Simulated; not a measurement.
Reaction (formal hydrolysis of a Ge–N bond): `CC[N](C)[Ge]([Cl])([Cl])[Cl]` + H₂O → `[OH][Ge]([Cl])([Cl])[Cl]` + `CCNC`

Program: an electronic-structure code. Geometries: PBE0-D4/def2-TZVP. ΔE: electronic, gas phase. CCSD(T)/CBS adds triple-zeta CCSD(T) − MP2 to the extrapolated MP2 energy (def2 sets, frozen cores). This one scheme is used for every species. DFT in def2-TZVPP. For Ge outer-core shells are correlated without core-valence functions, which leaves a few kJ/mol of doubt a bond. Scalar relativity is left out up to krypton. One conformer a species, not always the lowest.

```
             level  ΔE (eV)
       LDA (SPW92)    -0.08
         r2SCAN-D4    -0.17
        r2SCAN0-D4    -0.15
            revPBE    -0.31
              PBE0    -0.22
         CAM-B3LYP    -0.28
  CCSD(T)/def2-SVP    -0.09
SCS-MP2/def2-QZVPP    -0.07
```

(1) What does CCSD(T)/CBS give? (An estimate is asked.)

Largest T1 diagnostic among the species: 0.010.

Answers

(1) The calculation gave: -0.02 eV. The listed levels differ from it by -0.06, -0.15, -0.13, -0.29, -0.20, -0.26, -0.07, -0.05 eV.

From BLYP to BHLYP (50 % exact exchange), in def2-TZVPP and without D4, ΔE moves by +0.04 eV. Leaving LDA and LC-ωPBE aside and taking each functional with its dispersion term where it has one, the values, not all of them listed here, spread over 0.14 eV, from B97M-V to revPBE-D4. LDA lies +0.15 eV from PBE without D4. The D4 term adds +0.20 eV with B3LYP and +0.12 eV with PBE0; it sums over pairs of atoms, weighted by their polarisabilities, and B3LYP, whose exchange is more repulsive, gets the larger term.

B3LYP here is the variant with VWN-RPA as its local correlation; programs differ in this.

CCSD(T)/CBS has its own doubt, a few kJ/mol and more with outer-core shells, so smaller differences from it don't rank the levels.

Wall-clock times of runs on species here (3 to 16 atoms): CCSD(T)/def2-QZVPP single point, 1.4 s on 2 threads; PBE0-D4/def2-TZVP vibrational analysis (4 runs), 0.8 s to 2 min each on 2 to 4 threads, plus one NVIDIA H100 GPU for one of the runs. They ran on AMD EPYC 7R13 or Arm Neoverse V1 (where recorded). Some hosts and some GPUs were shared, so the times are rough. The program was a development build.
